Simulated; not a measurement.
MoO2(NHtBu)2 (C8H20MoN2O2), 33 atoms. Hardware: 4 threads of Intel Xeon Platinum 8488C on a shared host.

In the def2 sets Mo takes a core potential; there is no spin–orbit coupling. Correlated methods freeze 12 core orbitals; core or outer-core shells of Mo are correlated, in sets that lack core-valence functions.

Question: How many basis functions does each of these runs have, and roughly what does it cost? PBE0-D4/def2-SVP, charge 1 doublet at the geometry of the charge 0 singlet, energy; PBE-D4/def2-SVP, charge 1 doublet at the geometry of the charge 0 singlet, energy, from earlier orbitals; r2SCAN-D4/def2-SVP, charge 0 triplet at the geometry of the charge 0 singlet, energy, from earlier orbitals; PBE0-D4/def2-SVP, charge 0 triplet at the geometry of the charge 0 singlet, energy; HF/STO-3G, charge 0 singlet, energy; MP2/def2-SVP, charge 0 singlet, energy, from earlier orbitals; PBE0-D4/def2-SVP, charge -1 doublet at the geometry of the charge 0 singlet, energy; PBE0-D4/def2-SVP, charge 0 singlet, energy, from earlier orbitals; PBE-D4/def2-SVP, charge 0 singlet, relaxation, 14 steps; PBE-D4/def2-TZVP, charge 0 singlet, energy, from earlier orbitals; PBE-D4/def2-SVP, charge 0 triplet at the geometry of the charge 0 singlet, energy, from earlier orbitals; PBE-D4/def2-SVP, charge 0 singlet, energy, from earlier orbitals.

Answer: Other jobs shared the machine, so times can vary by a factor of up to 3. A dash marks memory too small to be measured apart from the calling script's.

```json
{"run": "HF/STO-3G, charge 0 singlet, energy", "functions": "107", "fitting or Cholesky vectors": "1503", "wall time": "2 s", "peak host memory (GiB)": "–"}
{"run": "PBE-D4/def2-SVP, charge 0 singlet, energy, from earlier orbitals", "functions": "299", "fitting or Cholesky vectors": "3357", "wall time": "5 s", "peak host memory (GiB)": "0.67"}
{"run": "PBE-D4/def2-TZVP, charge 0 singlet, energy, from earlier orbitals", "functions": "532", "fitting or Cholesky vectors": "3240", "wall time": "9.5 s", "peak host memory (GiB)": "1.6"}
{"run": "PBE0-D4/def2-SVP, charge 0 singlet, energy, from earlier orbitals", "functions": "299", "fitting or Cholesky vectors": "3396", "wall time": "9.5 s", "peak host memory (GiB)": "2.1"}
{"run": "PBE-D4/def2-SVP, charge 1 doublet at the geometry of the charge 0 singlet, energy, from earlier orbitals", "functions": "299", "fitting or Cholesky vectors": "3357", "wall time": "9.5 s", "peak host memory (GiB)": "0.79"}
{"run": "MP2/def2-SVP, charge 0 singlet, energy, from earlier orbitals", "functions": "299", "fitting or Cholesky vectors": "3087", "wall time": "12 s", "peak host memory (GiB)": "1.4"}
{"run": "PBE-D4/def2-SVP, charge 0 triplet at the geometry of the charge 0 singlet, energy, from earlier orbitals", "functions": "299", "fitting or Cholesky vectors": "3357", "wall time": "28 s", "peak host memory (GiB)": "1.8"}
{"run": "PBE0-D4/def2-SVP, charge 1 doublet at the geometry of the charge 0 singlet, energy", "functions": "299", "fitting or Cholesky vectors": "3396", "wall time": "33 s", "peak host memory (GiB)": "2.4"}
{"run": "r2SCAN-D4/def2-SVP, charge 0 triplet at the geometry of the charge 0 singlet, energy, from earlier orbitals", "functions": "299", "fitting or Cholesky vectors": "3357", "wall time": "49 s", "peak host memory (GiB)": "2.1"}
{"run": "PBE-D4/def2-SVP, charge 0 singlet, relaxation, 14 steps", "functions": "299", "fitting or Cholesky vectors": "3357", "wall time": "61 s", "peak host memory (GiB)": "0.67"}
{"run": "PBE0-D4/def2-SVP, charge -1 doublet at the geometry of the charge 0 singlet, energy", "functions": "299", "fitting or Cholesky vectors": "3396", "wall time": "2.1 min", "peak host memory (GiB)": "2.5"}
{"run": "PBE0-D4/def2-SVP, charge 0 triplet at the geometry of the charge 0 singlet, energy", "functions": "299", "fitting or Cholesky vectors": "3396", "wall time": "4.2 min", "peak host memory (GiB)": "2.6"}
```
